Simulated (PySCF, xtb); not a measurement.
Ga(H)2(Me)(PH3) (CH8GaP), SMILES P.[CH3][GaH2] (of its parts, which are bonded in the computed structure), neutral, multiplicity 1.

GFN2-xTB run with xtb at its own geometry gives an orbital gap of 4.19 eV and a dipole moment of 3.51 D.

Geometry optimised at r2SCAN-D4/def2-SVP. The structure was generated by enumeration; whether it is a known compound was not checked.

What does B3LYP/def2-TZVP run with PySCF give? (The exact figures need the calculation; the answer reports its results.)

gap 6.84 eV (levels -7.22 and -0.38 eV), dipole 3.59 D.
